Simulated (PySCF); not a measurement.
Run record: geometry optimisation, `BCBP` (CH7B2P).

Computed with PBE0-D3(BJ)/def2-SVP geometry optimisation, gas phase (PySCF 2.14.0). Start geometry: GFN2-xTB. A driver script takes a list of jobs; this job's settings line and coordinates (Å) are shown.

Command:
```bash
OMP_NUM_THREADS=1 python probes_run.py task.json out
```

Input:
```
{"job": {"xc": "PBE0", "basis": "def2-SVP", "d3": "d3bj", "grid": 1, "shake": 0.01, "kind": "geom"}, "charge": 0, "multiplicity": 1}
B     -1.719380     0.486260    -0.370410
C     -0.734330    -0.447960     0.348340
B      0.556130    -0.422900    -0.540460
P      2.037960     0.728140    -0.150300
H     -1.858910     1.613830    -0.031330
H     -2.363040     0.129890    -1.290150
H     -0.526360    -0.128060     1.375280
H     -1.105580    -1.455120     0.350760
H      0.617350    -1.022720    -1.514860
H      3.061550    -0.125250    -0.389520
H      2.072720     0.618060     1.236930
```

Output:
```
step   0  E = -432.90547921  max force = 0.031011
step   1  E = -432.91226483  max force = 0.006240
step   2  E = -432.91267995  max force = 0.002535
step   3  E = -432.91281355  max force = 0.001742
step   4  E = -432.91287079  max force = 0.001772
step   5  E = -432.91290005  max force = 0.000733
step   6  E = -432.91291361  max force = 0.000658
step   7  E = -432.91292848  max force = 0.001192
step   8  E = -432.91293764  max force = 0.000787
step   9  E = -432.91294185  max force = 0.000445
optimisation converged
```

Energies in Eh; «max force» is the largest Cartesian gradient component in Eh/bohr.

Give the first gradient maximum in eV/Å.

With 1 Eh/bohr = 51.422 eV/Å, 1.595 eV/Å.

How much energy does the optimisation release, in eV?

E(step 0) − E(last step) = 0.007463 Eh, which is 0.203 eV.

Summary of the converged run: final energy -432.91294 Eh after 9 steps; dipole 1.54 D.

Give the final coordinates.

0.134 Å rms from the input after alignment:
```
atom  x, y, z in Å
B1    -1.5936    0.5587   -0.4986
C2    -0.6410   -0.3290    0.3500
B3     0.6775   -0.4276   -0.4905
P4     2.2277    0.5575   -0.0868
H5    -1.8685    1.6860   -0.1551
H6    -2.0444    0.1447   -1.5425
H7    -0.4909    0.0157    1.3817
H8    -1.0455   -1.3596    0.3120
H9     0.6785   -1.0102   -1.5520
H10    3.2746   -0.3296   -0.4509
H11    2.3294    0.4713    1.3279
```

On one thread, Arm Neoverse V1 (aarch64), on a shared host, this took 28 s and 0.39 GiB of memory at its peak.
Labels such as C1 count atoms from 1, the log's own numbers from 0.
